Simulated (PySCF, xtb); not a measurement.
C4H7In, SMILES C=[CH][InH][CH]=C.

xtb with GFN2-xTB at its own geometry gives an orbital gap of 3.72 eV and a dipole moment of 1.20 D.

Geometry: B3LYP-D3(BJ)/def2-SVP. The structure was generated by enumeration; whether it is a known compound was not checked. The def2 effective core potentials stand for the cores of In; spin–orbit coupling is left out. One conformer was computed; it need not be the lowest.

### Question
What does PySCF with PBE/def2-TZVP give? (Estimate from the structure and the level; the computed values follow.)

### Answer
gap 3.69 eV (levels -6.18 and -2.49 eV), dipole 0.63 D.
